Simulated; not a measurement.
Species: Mt I. Configuration: [Rn] 5f14 6d7 7s1 7d1 (a chosen configuration; the ground configuration is not known).

Method: non-relativistic Kohn-Sham, r2SCAN, spin-polarised, spherical densities, point nucleus; open shells are filled with parallel spins first (spin-orbit coupling, left out, can overturn this in heavy ions); meta-GGA in the generalised Kohn-Sham scheme; relativity is left out, which matters for an element this heavy; computed with a radial shooting solver on a logarithmic mesh with Libxc functionals.

Energy parts (eV):
| part | energy |
|---|---|
| total | -1044640.57 |
| kinetic | 1044465.37 |
| electron-nucleus | -2476654.86 |
| Hartree | 403207.23 |
| exchange-correlation | -15658.30 |

Orbitals (lengths in bohr, moments of r in powers of bohr; <r^-3> diverges for s and p1/2; r(90%) holds 90 % of the orbital's charge):
[
 {"orbital": "1s up", "occ.": "1", "eigenvalue (eV)": "-142982.0", "<r^-3>": "-", "r(90%)": "0.0246"},
 {"orbital": "1s down", "occ.": "1", "eigenvalue (eV)": "-142982.0", "<r^-3>": "-", "r(90%)": "0.0246"},
 {"orbital": "2s up", "occ.": "1", "eigenvalue (eV)": "-25712.83", "<r^-3>": "-", "r(90%)": "0.0882"},
 {"orbital": "2s down", "occ.": "1", "eigenvalue (eV)": "-25712.64", "<r^-3>": "-", "r(90%)": "0.0882"},
 {"orbital": "2p up", "occ.": "3", "eigenvalue (eV)": "-25009.23", "<r^-3>": "47750", "r(90%)": "0.0781"},
 {"orbital": "2p down", "occ.": "3", "eigenvalue (eV)": "-25009.09", "<r^-3>": "47750", "r(90%)": "0.0781"},
 {"orbital": "3s up", "occ.": "1", "eigenvalue (eV)": "-6875.578", "<r^-3>": "-", "r(90%)": "0.206"},
 {"orbital": "3s down", "occ.": "1", "eigenvalue (eV)": "-6875.537", "<r^-3>": "-", "r(90%)": "0.206"},
 {"orbital": "3p up", "occ.": "3", "eigenvalue (eV)": "-6519.150", "<r^-3>": "11220", "r(90%)": "0.199"},
 {"orbital": "3p down", "occ.": "3", "eigenvalue (eV)": "-6519.109", "<r^-3>": "11220", "r(90%)": "0.199"},
 {"orbital": "3d up", "occ.": "5", "eigenvalue (eV)": "-5853.525", "<r^-3>": "2076", "r(90%)": "0.177"},
 {"orbital": "3d down", "occ.": "5", "eigenvalue (eV)": "-5853.428", "<r^-3>": "2076", "r(90%)": "0.177"},
 {"orbital": "4s up", "occ.": "1", "eigenvalue (eV)": "-1914.241", "<r^-3>": "-", "r(90%)": "0.415"},
 {"orbital": "4s down", "occ.": "1", "eigenvalue (eV)": "-1914.192", "<r^-3>": "-", "r(90%)": "0.415"},
 {"orbital": "4p up", "occ.": "3", "eigenvalue (eV)": "-1739.313", "<r^-3>": "3157", "r(90%)": "0.416"},
 {"orbital": "4p down", "occ.": "3", "eigenvalue (eV)": "-1739.245", "<r^-3>": "3157", "r(90%)": "0.416"},
 {"orbital": "4d up", "occ.": "5", "eigenvalue (eV)": "-1411.136", "<r^-3>": "548.0", "r(90%)": "0.413"},
 {"orbital": "4d down", "occ.": "5", "eigenvalue (eV)": "-1411.024", "<r^-3>": "548.0", "r(90%)": "0.413"},
 {"orbital": "4f up", "occ.": "7", "eigenvalue (eV)": "-950.6389", "<r^-3>": "153.6", "r(90%)": "0.395"},
 {"orbital": "4f down", "occ.": "7", "eigenvalue (eV)": "-950.5230", "<r^-3>": "153.6", "r(90%)": "0.395"},
 {"orbital": "5s up", "occ.": "1", "eigenvalue (eV)": "-459.3747", "<r^-3>": "-", "r(90%)": "0.811"},
 {"orbital": "5s down", "occ.": "1", "eigenvalue (eV)": "-459.1490", "<r^-3>": "-", "r(90%)": "0.811"},
 {"orbital": "5p up", "occ.": "3", "eigenvalue (eV)": "-383.5712", "<r^-3>": "857.2", "r(90%)": "0.838"},
 {"orbital": "5p down", "occ.": "3", "eigenvalue (eV)": "-383.3512", "<r^-3>": "856.4", "r(90%)": "0.838"},
 {"orbital": "5d up", "occ.": "5", "eigenvalue (eV)": "-246.5134", "<r^-3>": "132.3", "r(90%)": "0.907"},
 {"orbital": "5d down", "occ.": "5", "eigenvalue (eV)": "-246.2803", "<r^-3>": "132.2", "r(90%)": "0.906"},
 {"orbital": "6s up", "occ.": "1", "eigenvalue (eV)": "-74.1161", "<r^-3>": "-", "r(90%)": "1.77"},
 {"orbital": "5f up", "occ.": "7", "eigenvalue (eV)": "-74.1151", "<r^-3>": "26.89", "r(90%)": "1.12"},
 {"orbital": "5f down", "occ.": "7", "eigenvalue (eV)": "-73.7286", "<r^-3>": "26.99", "r(90%)": "1.11"},
 {"orbital": "6s down", "occ.": "1", "eigenvalue (eV)": "-72.3932", "<r^-3>": "-", "r(90%)": "1.75"},
 {"orbital": "6p up", "occ.": "3", "eigenvalue (eV)": "-50.4051", "<r^-3>": "149.2", "r(90%)": "1.96"},
 {"orbital": "6p down", "occ.": "3", "eigenvalue (eV)": "-48.4307", "<r^-3>": "152.9", "r(90%)": "1.94"},
 {"orbital": "6d up", "occ.": "5", "eigenvalue (eV)": "-14.5280", "<r^-3>": "13.72", "r(90%)": "2.76"},
 {"orbital": "6d down", "occ.": "2", "eigenvalue (eV)": "-12.0501", "<r^-3>": "14.15", "r(90%)": "2.75"},
 {"orbital": "7s up", "occ.": "1", "eigenvalue (eV)": "-8.2836", "<r^-3>": "-", "r(90%)": "4.75"},
 {"orbital": "7s down", "occ.": "0", "eigenvalue (eV)": "-5.9270", "<r^-3>": "-", "r(90%)": "4.99"},
 {"orbital": "7p up", "occ.": "0", "eigenvalue (eV)": "-4.0517", "<r^-3>": "12.37", "r(90%)": "6.30"},
 {"orbital": "7d up", "occ.": "1", "eigenvalue (eV)": "-0.7039", "<r^-3>": "0.1798", "r(90%)": "15.1"}
]

The highest occupied level is 7d up at -0.704 eV. The configuration is held as typed, so some empty levels lie below it. The density falls to 0.001 e/bohr^3 at r = 4.47 bohr. The electron density at the nucleus is 9.399e+05 e/bohr^3.

The calculation behind this took 0.33 s (wall time) on one thread (processor not recorded).
